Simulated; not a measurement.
CH30Si21, an alloyed nanocrystal cut from the lattice of silicon (1 C, side). Total charge 0; triplet. Geometry PBE-D4/def2-SVP, that of the neutral singlet; atoms count from 1.

Cartesian coordinates in Å:
```
C -0.329 0.260 3.665
Si -0.797 4.027 0.134
Si 0.664 -3.118 4.157
Si 2.952 -0.603 2.537
Si 0.235 0.332 0.208
Si 1.288 -3.331 0.347
Si 2.603 2.912 -1.318
Si -0.236 4.016 -3.668
Si 0.782 0.335 -3.534
Si -2.091 -2.224 1.839
Si -1.592 -2.239 -1.957
Si -2.625 1.471 -2.062
Si 1.188 -0.818 4.091
Si 1.014 2.544 0.374
Si -1.228 -0.040 2.010
Si -1.821 3.681 -1.958
Si -0.269 -3.695 2.076
Si 2.072 -1.114 0.420
Si -0.822 -0.020 -1.854
Si 0.229 -3.715 -1.722
Si 1.585 2.544 -3.410
Si -3.159 -2.556 -0.231
H -1.071 0.140 4.485
H -0.006 1.325 3.684
H -1.796 3.788 1.240
H -0.317 5.454 0.236
H -0.336 -3.410 5.250
H 1.922 -3.900 4.444
H 3.521 0.794 2.530
H 4.053 -1.559 2.927
H 2.445 -4.288 0.524
H 3.131 4.324 -1.252
H 3.763 1.965 -1.136
H 0.252 5.443 -3.628
H -0.885 3.780 -5.011
H 1.911 -0.648 -3.343
H 0.168 0.086 -4.890
H -3.062 -2.483 2.971
H -2.255 -2.451 -3.299
H -3.599 1.220 -0.937
H -3.342 1.233 -3.368
H 1.701 -0.410 5.453
H 1.646 2.736 1.735
H -2.366 0.947 1.882
H -2.960 4.659 -2.132
H -0.729 -5.133 2.031
H 3.061 -0.878 -0.697
H 1.200 -3.496 -2.856
H -0.258 -5.142 -1.790
H 2.587 2.795 -4.514
H -4.302 -1.586 -0.404
H -3.719 -3.956 -0.281
```

Single mean-field runs in def2-SVP are fitted with def2-universal-jkfit. At PBE0-D4/def2-SVP a singlet of charge 0 lies 4.60 eV below the triplet at the same geometry.

(1) Estimate the Mulliken populations of the heavy atoms from the PBE0/def2-SVP orbitals of the program.

(2) Where does the spin sit?

(3) And the Mayer bond orders between heavy atoms (over 0.3)?

## Answers

(1) 
| atom | charge (e) | spin (α − β) |
| --- | --- | --- |
| C1 | -0.48 | -0.01 |
| Si2 | 0.12 | 0.00 |
| Si3 | 0.11 | 0.00 |
| Si4 | 0.10 | 0.00 |
| Si5 | -0.24 | 0.35 |
| Si6 | -0.03 | 0.08 |
| Si7 | 0.12 | 0.06 |
| Si8 | 0.10 | 0.00 |
| Si9 | 0.16 | 0.05 |
| Si10 | -0.06 | 0.15 |
| Si11 | -0.08 | 0.20 |
| Si12 | 0.16 | 0.02 |
| Si13 | 0.10 | 0.02 |
| Si14 | -0.09 | 0.42 |
| Si15 | 0.24 | 0.19 |
| Si16 | -0.12 | 0.03 |
| Si17 | -0.07 | -0.01 |
| Si18 | -0.02 | 0.03 |
| Si19 | -0.23 | 0.03 |
| Si20 | 0.13 | -0.01 |
| Si21 | -0.11 | 0.03 |
| Si22 | 0.14 | -0.02 |
Mulliken values depend strongly on the basis.

(2) Summed by element: C -0.01, Si 1.63, H 0.39, of 2 unpaired in all. Largest on single atoms: Si14 0.42, Si5 0.35, Si11 0.20.

(3) C1–Si13 0.95 (1.91 Å); C1–Si15 0.98 (1.91 Å); Si2–Si14 0.92 (2.35 Å); Si2–Si16 0.94 (2.35 Å); Si3–Si13 0.94 (2.36 Å); Si3–Si17 0.94 (2.35 Å); Si4–Si13 0.94 (2.36 Å); Si4–Si18 0.93 (2.35 Å); Si5–Si14 0.56 (2.35 Å); Si5–Si15 0.84 (2.35 Å); Si5–Si18 0.93 (2.35 Å); Si5–Si19 0.96 (2.34 Å); Si6–Si17 0.92 (2.36 Å); Si6–Si18 0.89 (2.35 Å); Si6–Si20 0.94 (2.36 Å); Si7–Si14 0.89 (2.35 Å); Si7–Si21 0.94 (2.36 Å); Si8–Si16 0.93 (2.36 Å); Si8–Si21 0.93 (2.36 Å); Si9–Si19 0.89 (2.35 Å); Si9–Si21 0.93 (2.35 Å); Si10–Si15 0.86 (2.35 Å); Si10–Si17 0.92 (2.35 Å); Si10–Si22 0.95 (2.35 Å); Si11–Si19 0.76 (2.35 Å); Si11–Si20 0.94 (2.36 Å); Si11–Si22 0.92 (2.35 Å); Si12–Si16 0.93 (2.35 Å); Si12–Si19 0.91 (2.35 Å).
